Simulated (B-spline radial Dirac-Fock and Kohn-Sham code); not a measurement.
# Elastic scattering of 7.63 keV positrons by atomic dubnium

Calculated with a radial atomic solver, using relativistic (Dirac) partial waves in the static field of the Dirac-Fock atom, without polarisation or absorption potentials.

| θ (°) | dσ/dΩ (a₀²/sr) |
| --- | --- |
| 0 | 418 |
| 10 | 4.81 |
| 20 | 0.672 |
| 30 | 0.205 |
| 40 | 0.0848 |
| 50 | 0.0428 |
| 60 | 0.0248 |
| 70 | 0.0158 |
| 80 | 0.0109 |
| 90 | 0.00798 |
| 100 | 0.00612 |
| 110 | 0.00489 |
| 120 | 0.00406 |
| 130 | 0.00348 |
| 140 | 0.00307 |
| 150 | 0.00279 |
| 160 | 0.00261 |
| 170 | 0.00251 |
| 180 | 0.00248 |

The total elastic cross section is 4.38 a₀², the first transport cross section 0.150 a₀² and the second, weighted with (3/2) sin²θ, 0.309 a₀². The mean deflection is ⟨1 − cos θ⟩ = 0.0341, and 0.64 % of the collisions scatter beyond 90°.
